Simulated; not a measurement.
The numbers below are computed, except where a source is named.
Question: The table gives one normalised radial function P(r) = r R(r) of Mc in [Rn] 5f14 6d10 7s1.5 7p3 6f0.5 (r in bohr). Code: a radial shooting solver on a logarithmic mesh with Libxc functionals. Model: scalar-relativistic Kohn-Sham, SCAN, spin-unpolarised, spherical densities, finite nucleus; meta-GGA in the generalised Kohn-Sham scheme; Fermi nuclear charge, rms radius 6.1 fm (estimated from 0.836 A^(1/3) + 0.57 fm).

| r | P |
|---|---|
| 0.00115 | 0.0028 |
| 0.002045 | 0.0065 |
| 0.003668 | 0.0150 |
| 0.006524 | 0.0320 |
| 0.0117 | 0.0596 |
| 0.02081 | 0.0795 |
| 0.03732 | 0.0312 |
| 0.06692 | -0.0929 |
| 0.119 | -0.0147 |
| 0.2135 | 0.1301 |
| 0.3798 | -0.1952 |
| 0.681 | 0.1862 |
| 1.211 | 0.0828 |
| 2.172 | -0.6215 |
| 3.864 | -0.4571 |
| 6.929 | -0.0747 |
| 12.33 | -0.0018 |
| 22.1 | 0.0000 |
| 39.32 | 0.0000 |
| 70.51 | 0.0000 |

Which n and l does it have? It may be an empty orbital.

Answer: n = 7, l = 1: the number of nodes gives n - l - 1 = 5, the rise at small r (about r^(l+1), flatter next to the nucleus through relativity) gives l, and the extent must fit the shell. The curve is that of 7p. 7p: eigenvalue -7.572 eV, 5 radial nodes at r = 0.0436, 0.123, 0.273, 0.569, 1.29 bohr, <r> = 3.02 bohr, 90 % of the charge inside 4.45 bohr.

Timing: the run behind this took 0.4 s of wall time on one thread (processor not recorded).
